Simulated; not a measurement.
Results of a calculation; reference values are marked as such.
Cn, 112 electrons, occupied as [Rn] 5f14 6d10 7s2 (a chosen configuration; the ground configuration is not known). Level of theory: scalar-relativistic Kohn-Sham, PBEsol, spin-polarised, spherical densities, point nucleus (a radial shooting solver on a logarithmic mesh with Libxc functionals).

Normalised radial functions P(r) = r R(r), r in bohr:

r,5f,6p
0.001546,0.0000,0.0118
0.002112,0.0000,0.0188
0.002885,0.0000,0.0296
0.003941,0.0000,0.0460
0.005385,0.0001,0.0702
0.007298,0.0002,0.1031
0.00997,0.0006,0.1465
0.01362,0.0017,0.1944
0.01861,0.0051,0.2317
0.02542,0.0141,0.2288
0.03473,0.0373,0.1471
0.04707,0.0892,-0.0251
0.0643,0.1979,-0.2373
0.08784,0.3834,-0.3140
0.12,0.6175,-0.0855
0.1639,0.7613,0.3201
0.224,0.5817,0.3913
0.3035,-0.0224,-0.1221
0.4147,-0.8349,-0.6154
0.5665,-1.3086,-0.2337
0.774,-1.1742,0.6915
1.057,-0.7002,1.1227
1.433,-0.2921,0.8364
1.958,-0.0795,0.3592
2.675,-0.0135,0.0904
3.654,-0.0012,0.0122
4.992,-0.0001,0.0007
6.819,0.0000,0.0000

5f: eigenvalue -72.334 eV, 1 radial node at r = 0.301 bohr, <r> = 0.710 bohr, 90 % of the charge inside 1.07 bohr. 6p: eigenvalue -61.086 eV, 4 radial nodes at r = 0.0453, 0.128, 0.287, 0.615 bohr, <r> = 1.17 bohr, 90 % of the charge inside 1.66 bohr.

Run time: the run behind this took 0.44 s of wall time on one thread (processor not recorded).
